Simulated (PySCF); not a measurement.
Identify the unknown among the candidates.

All candidates are C4H9NOSi.

* Rotational structure: rotational constants A, B, C: 4.045, 1.780, 1.305 GHz [PBE0-D3(BJ)/def2-SVP]
* 1H NMR: chemical shifts (computed TMS as zero) by class: 8.31 (1 H), 4.79 (2 H), 3.16 (2 H), 1.83 (2 H), 0.87 (2 H) ppm [GIAO B97-2/pcSseg-1]
* 13C NMR: chemical shifts (computed TMS as zero) by class: 163.9 (1 C), 46.0 (1 C), 29.0 (1 C), 8.1 (1 C) ppm [GIAO B97-2/pcSseg-1]
* UV, strongest line: among the 10 lowest singlet transitions: S2 at 6.70 eV (185 nm, f = 0.166) [TDDFT wB97X-D/def2-SVPD]
* Valence photoelectron: vertical ionisation energy: 9.41 eV [ΔSCF wB97X-D/def2-SVPD]
* XPS: Si2p3/2 107.0, C1s 290.4, C1s 291.1, C1s 292.0, C1s 293.4, N1s 405.0, O1s 536.9, Si1s 1846.8 eV [ΔSCF SCAN, pcX-2 on the ionised atom, pcseg-1 elsewhere, spin-free X2C, 2p3/2 from a spin–orbit splitting computed afterwards within the 2p shell]
* UV, first state: lowest singlet excitation: 5.51 eV (225 nm, f = 0.001) [TDDFT wB97X-D/def2-SVPD]

Gas-phase values; electronic properties from PySCF, density fitting. Levels stand in brackets. Geometry: PBE0-D3(BJ)/def2-SVP, one conformer, isolated molecule. Each NMR value is the plain mean over a class of atoms that symmetry, rotation or inversion makes alike.

Question: Which candidate is it?
A. `C[Si](C)(C)N=C=O`
B. `O=CN1CCC[SiH2]1`
C. `C=N[C@H]1CC[SiH2]O1`

Answer: B. It is `O=CN1CCC[SiH2]1`. Numbering: `[O:1]=[CH:2][N:3]1[CH2:4][CH2:5][CH2:6][SiH2:7]1`. Its formula, C4H9NOSi, gives 2 degrees of unsaturation: 1 ring and 1 π bond in the structure found. 4 carbons fall into 4 classes; from least to most shielded: amide carbonyl carbon [C2] (163.9 ppm), ring sp3 carbon bound to nitrogen [C4] (46.0 ppm), ring CH2 carbon [C5] (29.0 ppm), ring sp3 carbon bound to silicon [C6] (8.1 ppm). Hydrogen classes from least to most shielded: 1 H on an amide carbonyl carbon, C2 (8.31 ppm), 2 H on an SiH2 silicon, Si7 (4.79 ppm), 2 H on an sp3 carbon bound to nitrogen, C4 (3.16 ppm), 2 H on a ring CH2 carbon, C5 (1.83 ppm), 2 H on an sp3 carbon bound to silicon, C6 (0.87 ppm). The core levels belong to: Si2p3/2 107.0 eV, SiH2 silicon [Si7]; C1s 290.4 eV, sp3 carbon bound to silicon [C6]; C1s 291.1 eV, ring CH2 carbon [C5]; C1s 292.0 eV, sp3 carbon bound to nitrogen [C4]; C1s 293.4 eV, amide carbonyl carbon [C2]; N1s 405.0 eV, amide nitrogen [N3]; O1s 536.9 eV, amide oxygen [O1]; Si1s 1846.8 eV, SiH2 silicon [Si7]. The first electron is taken from the HOMO, whose largest Löwdin shares are 0.40 on the amide nitrogen, 0.25 on the amide oxygen, 0.08 on the sp3 carbon bound to nitrogen and 0.07 on the amide carbonyl carbon. The optimised geometry has point group C1 and is an asymmetric top.

The others, at the same levels:
- `C[Si](C)(C)N=C=O` fails: its computed core binding energies are Si2p3/2 106.9, C1s 290.2 (×3), C1s 294.4, N1s 405.0, O1s 538.9, Si1s 1846.9 eV, rotational constant A is 3.117 GHz (against 4.045 GHz) and smallest rotational constant is 1.170 GHz (against 1.305 GHz).
- `C=N[C@H]1CC[SiH2]O1` fails: its computed core binding energies are Si2p3/2 107.1, C1s 290.3, C1s 290.8, C1s 291.5, C1s 292.7, N1s 404.8, O1s 537.7, Si1s 1847.0 eV, lowest singlet excitation is 5.10 eV (243 nm, f = 0.001) (against 5.51 eV) and vertical ionisation energy is 9.60 eV (against 9.41 eV).

Cost: 8 timed runs behind this (inputs of 16 atoms) needed 16 s to 13 min of wall time each (median 2.6 min), on one thread of Arm Neoverse V2 or Intel Xeon at 2.5 GHz. For example: B97-2/pcSseg-1 NMR shielding, 16 s; PBE0-D3(BJ)/def2-SVP geometry optimisation (2 runs), 46 s to 5.2 min each; TDDFT wB97X-D/def2-SVPD (2 runs), 2.6 to 13 min each. The times give a sense of scale, and aren't a controlled comparison. The hosts were shared, so the times are rough.
